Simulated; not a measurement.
Pa63+, configuration [Ar] 3d10.

Method: scalar-relativistic Kohn-Sham, r2SCAN, spin-polarised, spherical densities, finite nucleus; meta-GGA in the generalised Kohn-Sham scheme; Fermi nuclear charge, rms radius 5.6995 fm; computed with a radial shooting solver on a logarithmic mesh with Libxc functionals.

Energy parts (hartree):
part                       energy
total                 -23702.9983
kinetic                28213.3904
electron-nucleus      -55178.8334
Hartree                 3573.7827
exchange-correlation    -311.3380

Orbitals (lengths in bohr, moments of r in powers of bohr; r(90%) holds 90 % of the orbital's charge):
orbital  occ.  eigenvalue (hartree)  <1/r>      <r>      <r^2>  r(90%)
1s          2             -4300.435  120.2  0.01387  0.0002700  0.0257
2s          2             -918.4257  28.43  0.05811   0.004018  0.0907
2p          6             -790.2628  23.88  0.05394   0.003565  0.0882
3s          2             -331.0642  10.72   0.1472    0.02477   0.215
3p          6             -294.7401  9.450   0.1500    0.02604   0.223
3d         10             -264.1907  8.772   0.1355    0.02130   0.208
4s          0             -165.2693  5.344   0.2878    0.09326   0.407
4p          0             -151.4099  4.852   0.2988     0.1012   0.426

The highest occupied level is 3d at -7189.0 eV. The electron density at the nucleus is 6.244e+06 e/bohr^3 (large components only). Summed over all electrons, <r^2> = 0.4487 bohr^2, which gives a Langevin (diamagnetic) susceptibility term of -0.355 x 10^-6 cm^3/mol.

Cost: the calculation behind this took 0.16 s (wall time) on one thread (processor not recorded).
